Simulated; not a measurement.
Neutral rutherfordium, configuration [Rn] 5f14 6d2 7s2.

All-electron calculation, Dirac Kohn-Sham, OLYP, spin-unpolarised, spherical densities, finite nucleus; open shells are shared between the two j in proportion to 2j + 1; Fermi nuclear charge, rms radius 5.95 fm (estimated from 0.836 A^(1/3) + 0.57 fm). Program: a radial shooting solver on a logarithmic mesh with Libxc functionals.

Energy parts (hartree):
part                        energy
total                  -38724.5965
kinetic                 51364.9357
electron-nucleus      -103636.4153
Hartree                 14164.5099
exchange-correlation     -617.6268

Orbitals (lengths in bohr, moments of r in powers of bohr; r(max) is where P^2 peaks; r(90%) holds 90 % of the orbital's charge):
orbital  occ.  eigenvalue (hartree)      <r^2>    r(max)  r(90%)      <r>  small-component weight
1s1/2       2             -5773.539  0.0001815  0.006358  0.0212  0.01125                1.71e-01
2s1/2       2             -1133.127   0.002613   0.03978  0.0741  0.04626                4.13e-02
2p1/2       2             -1099.720   0.001736   0.02713  0.0632  0.03662                4.17e-02
2p3/2       4             -835.5140   0.002887   0.03777  0.0792  0.04863                3.32e-02
3s1/2       2             -296.8976    0.01705    0.1133   0.180   0.1214                1.44e-02
3p1/2       2             -281.0532    0.01506    0.1039   0.172   0.1130                1.45e-02
3p3/2       4             -218.2486    0.02105    0.1247   0.202   0.1344                1.19e-02
3d3/2       4             -193.4141    0.01554   0.09483   0.179   0.1150                1.18e-02
3d5/2       6             -181.7344    0.01709    0.1001   0.187   0.1211                1.12e-02
4s1/2       2             -80.89844    0.07723    0.2510   0.374   0.2612                5.49e-03
4p1/2       2             -73.38137    0.07567    0.2456   0.374   0.2574                5.40e-03
4p3/2       4             -56.02023     0.1007    0.2845   0.429   0.2976                4.42e-03
4d3/2       4             -44.22034    0.09700    0.2707   0.429   0.2902                4.20e-03
4d5/2       6             -41.21296     0.1044    0.2812   0.444   0.3014                3.98e-03
4f5/2       6             -25.65309    0.09239    0.2326   0.432   0.2823                3.64e-03
4f7/2       8             -24.79753    0.09574    0.2371   0.439   0.2877                3.55e-03
5s1/2       2             -19.15242     0.3093    0.5062   0.741   0.5256                1.97e-03
5p1/2       2             -15.95316     0.3262    0.5141   0.765   0.5386                1.86e-03
5p3/2       4             -11.29119     0.4345    0.5902   0.883   0.6219                1.48e-03
5d3/2       4              -6.62052     0.5136    0.6192   0.975   0.6725                1.25e-03
5d5/2       6              -5.93906     0.5567    0.6423    1.02   0.7001                1.16e-03
6s1/2       2              -2.82582      1.460     1.048    1.62    1.143                4.93e-04
6p1/2       2              -1.82741      1.780     1.124    1.81    1.258                4.04e-04
6p3/2       4              -1.07081      2.659     1.342    2.23    1.534                2.69e-04
5f5/2       6              -0.70575      1.032    0.7343    1.45   0.9261                6.95e-04
5f7/2       8              -0.59529      1.106    0.7500    1.51   0.9561                6.60e-04
7s1/2       2              -0.20401      12.39     2.770    4.88    3.295                5.34e-05
6d3/2     0.8              -0.09315      8.702     1.844    4.31    2.647                9.25e-05
7p1/2       0              -0.06599      26.99     3.556    7.55    4.765                2.42e-05
6d5/2     1.2              -0.06001      11.81     2.004    5.09    3.038                7.21e-05
7p3/2       0              -0.03505      51.36     4.946    10.3    6.599                1.14e-05

The highest occupied level is 6d5/2 at -1.633 eV. The configuration is held as typed, so some empty levels lie below it. The electron density at the nucleus is 1.72e+07 e/bohr^3. Summed over all electrons, <r^2> = 89.85 bohr^2, which gives a Langevin (diamagnetic) susceptibility term of -71.2 x 10^-6 cm^3/mol. The density falls to 0.001 e/bohr^3 at r = 4.97 bohr.

Time and hardware: the calculation behind this needed 0.35 s of wall time on one thread (processor not recorded).
